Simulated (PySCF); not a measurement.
B(Cl)(GeH3)(OMe) (CH6BClGeO), SMILES CO[B](Cl)[GeH3]. Atoms are numbered in the order given.

```xyz
11

B     -0.0533     0.7008     0.0000
Cl     1.3210     1.8272     0.0000
Ge     0.3230    -1.3546     0.0000
H     -0.3021    -2.0538     1.2426
H     -0.3021    -2.0538    -1.2426
H      1.8423    -1.6527     0.0000
O     -1.2774     1.2659     0.0000
C     -2.5039     0.5495     0.0000
H     -3.0854     0.8337     0.9000
H     -3.0854     0.8337    -0.9000
H     -2.3526    -0.5510     0.0000
```

Geometry optimised at PBE-D3(BJ)/def2-SVP. The values are those of a single conformer.

Calculation: PBE/def2-TZVP (PySCF).

ESP charges are fitted to the potential on shells at 1.4 to 2.0 van der Waals radii. Atomic charges (e):

```
atom    IAO  meta-Löwdin  ESP fit  Mulliken
----  -----  -----------  -------  --------
B1     0.10         0.11     0.32      0.16
Cl2   -0.07        -0.08    -0.16     -0.13
Ge3    0.20         0.11     0.01     -0.10
H4    -0.06        -0.04    -0.03      0.00
H5    -0.06        -0.04    -0.03      0.00
H6    -0.05        -0.03    -0.03      0.00
O7    -0.31        -0.29    -0.28     -0.14
C8    -0.21        -0.13    -0.11     -0.19
H9     0.16         0.13     0.12      0.14
H10    0.16         0.13     0.12      0.14
H11    0.14         0.11     0.07      0.12
```
